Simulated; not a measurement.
Reactions of CH4GeOSe, SMILES `O=[CH][GeH2][SeH]`.

Isolated molecules relaxed with PBE0-D4/def2-TZVP; ΔE leaves out vibrations. CBS: MP2 limit from def2 TZ/QZ plus the TZ coupled-cluster correction, frozen cores. This one scheme is used for every species. Functionals use def2-TZVPP. For Ge, Se outer-core shells are correlated without core-valence functions, which leaves a few kJ/mol of doubt a bond. Scalar relativity is left out up to krypton. Each species was taken in one conformer, which may not be the lowest.

| reaction | CCSD(T)/CBS(def2) (kcal/mol) |
| --- | --- |
| `O=[CH][GeH2][SeH]` + H₂O → `[OH][GeH2][SeH]` + `C=O` | -11.3 |
| `O=[CH][GeH2][SeH]` + `COC1CO1` → `C[O][GeH2][SeH]` + `O=CC1CO1` | -22.3 |
| `O=[CH][GeH2][SeH]` + H₂ → `[GeH3][SeH]` + `C=O` | -8.8 |
| `O=[CH][GeH2][SeH]` + `[SiH3]BN[SiH3]` → `[SiH3]NB[SeH]` + `O=[CH][GeH2][SiH3]` | -11.1 |
| `O=[CH][GeH2][SeH]` + `C=C[SiH3]` → `C=C([SiH3])[SeH]` + `O=[CH][GeH3]` | 22.4 |
| `O=[CH][GeH2][SeH]` → `[GeH2]` + `O=C[SeH]` | ? |
| `O=[CH][GeH2][SeH]` + H₂ → `O=[CH][GeH3]` + H₂Se | ? |
| `O=[CH][GeH2][SeH]` + `BC` → `B[CH2][GeH2][SeH]` + `C=O` | -7.3 |
| `O=[CH][GeH2][SeH]` + `NC(F)[SiH3]` → `O=CNC(F)[SiH3]` + `[GeH3][SeH]` | ? |
| `O=[CH][GeH2][SeH]` → `O=C[Se][GeH3]` | -6.9 |

Question: Fill in the missing values. (Estimate.)

Answer: the program gave: `O=[CH][GeH2][SeH]` → `[GeH2]` + `O=C[SeH]`: +49.9 kcal/mol; `O=[CH][GeH2][SeH]` + H₂ → `O=[CH][GeH3]` + H₂Se: +10.5 kcal/mol; `O=[CH][GeH2][SeH]` + `NC(F)[SiH3]` → `O=CNC(F)[SiH3]` + `[GeH3][SeH]`: -13.0 kcal/mol.

Largest T1 diagnostic: 0.015, for `C=O`.

Wall-clock times of runs on species here (2 to 12 atoms): PBE0-D4/def2-TZVPP single point (23 runs), 0.05 to 7 s each on 2 to 4 threads; CCSD(T)/def2-TZVPP single point (23 runs), 0.1 s to 5.6 min each on 2 to 4 threads, plus one NVIDIA H100 GPU for one of the runs. They ran on various AMD EPYC, Arm Neoverse and Intel Xeon processors (where recorded). Some hosts and some GPUs were shared, so the times are rough. The program was a development build.
